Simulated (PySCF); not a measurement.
**Computed structure and properties of [Tm(NC)3]−**

System: [Tm(NC)3]− (singlet in the valence; each metal's 4f electrons, 13 of them, lie in its core potential, out of spins and levels); start: template (D3h). Method: PySCF 2.14.0, RKS PBE0, Tm lcecp-0-SVP with ECP59, N def2-SVP, C def2-SVP; non-relativistic Hamiltonian with scalar-relativistic core potentials where named; density fitting; no spin-orbit coupling.

Input of the relaxation:

```python
mol = gto.M(atom='''
Tm     0.00000    -0.00000     0.00000
N      2.44589    -0.00001    -0.00000
C      3.62589    -0.00001    -0.00000
N     -1.22294     2.11821     0.00000
C     -1.81293     3.14012     0.00000
N     -1.22295    -2.11820    -0.00000
C     -1.81295    -3.14010    -0.00000''',
    basis={'Tm': 'lcecp-0-SVP', 'N': 'def2-SVP', 'C': 'def2-SVP'},
    ecp={'Tm': 'lcecp-0-SVP'},
    charge=-1, spin=0)
mf = dft.RKS(mol, xc='PBE0')
mf.grids.atom_grid = (50, 194)  # f atoms: unpruned, at least (60, 302)
mf = mf.density_fit()  # fitting sets: Tm AutoAux, N def2-universal-JKFIT, C def2-universal-JKFIT
mf.conv_tol = 1e-08; mf.max_cycle = 55
mf.kernel(dm0)  # dm0: converged density of the start geometry
# quasi-Newton relaxation in Cartesian coordinates to a largest gradient under 0.00045 Eh/bohr, steps kept in the point group
```

Run from Python with OMP_NUM_THREADS=2; the lines above give its settings. Where DIIS fails, smearing, a level shift and second-order steps follow.
It took 38 s on 2 threads of Intel(R) Xeon(R) Platinum 8488C (Sapphire Rapids) (shared host), from the converged density of the start.

Course of the relaxation:

| step | energy above end (eV) | largest force component within the symmetry (eV/Å) |
| --- | --- | --- |
| 0 | 0.0329 | 0.344 |
| 1 | 0.0135 | 0.180 |
| 2 | 0.0003 | 0.124 |
| 3 | 0.0001 | 0.103 |
| 4 | 0.0000 | 0.006 |
| 5 | 0.0000 | 0.000 |

Relaxed geometry (D3h):

```xyz
7

Tm    0.0000    0.0000    0.0000
N     2.3931    0.0000    0.0000
C     3.5728    0.0000    0.0000
N    -1.1966    2.0725    0.0000
C    -1.7864    3.0941    0.0000
N    -1.1966   -2.0725    0.0000
C    -1.7864   -3.0941    0.0000
```

```tsv
contact	Å
Tm1–N2 (NC)	2.393
Tm1–N4 (NC)	2.393
Tm1–N6 (NC)	2.393
```

On the finer grid (75, 302):

| Property | Result |
| --- | --- |
| HOMO | not given (4f levels lie in the core) |
| LUMO | not given (4f levels lie in the core) |
| Dipole about the centre of mass | 0.00 D |
| Set of Mulliken populations of Tm1 outside the core potential | s 2.25, p 6.28, d 0.62, f 0.02 |
| D3(BJ) dispersion energy (not in the energies) | -0.154 eV |

```tsv
atom	Mulliken (e)	Löwdin (e)	spin (e)
Tm1	0.84	0.45	0.00
N2	-0.35	-0.25	0.00
C3	-0.27	-0.23	0.00
N4	-0.35	-0.25	0.00
C5	-0.27	-0.23	0.00
N6	-0.35	-0.25	0.00
C7	-0.27	-0.23	0.00
```

The 4f levels lie in the core potential and are missing. Their spin isn't counted.

On the grid (50, 194), as all that follows. Harmonic modes: a minimum within the noise of the softest modes; lowest 41 cm⁻¹ (negative: unstable), highest 2189 cm⁻¹, zero-point energy 0.504 eV.

Taking off one NC (charge -1, singlet; the rest: singlet) in vacuum, both parts rigid, costs 3.87 eV; the small basis without counterpoise inflates it.

Rigid scan of NC along the line from its metal:

| distance to N2 (Å) | energy (eV) |
| --- | --- |
| 2.09 | 0.513 |
| 2.19 | 0.197 |
| 2.29 | 0.043 |
| 2.39 | 0.000 |
| 2.49 | 0.033 |
| 2.59 | 0.115 |
| 2.79 | 0.363 |
| 3.09 | 0.803 |
| 3.49 | 1.355 |
| 3.99 | 1.909 |

One start shape was tried, so this needn't be the lowest isomer.

An lcecp potential fixes the number of 4f electrons, so in runs with it no electron can move into or out of that shell.
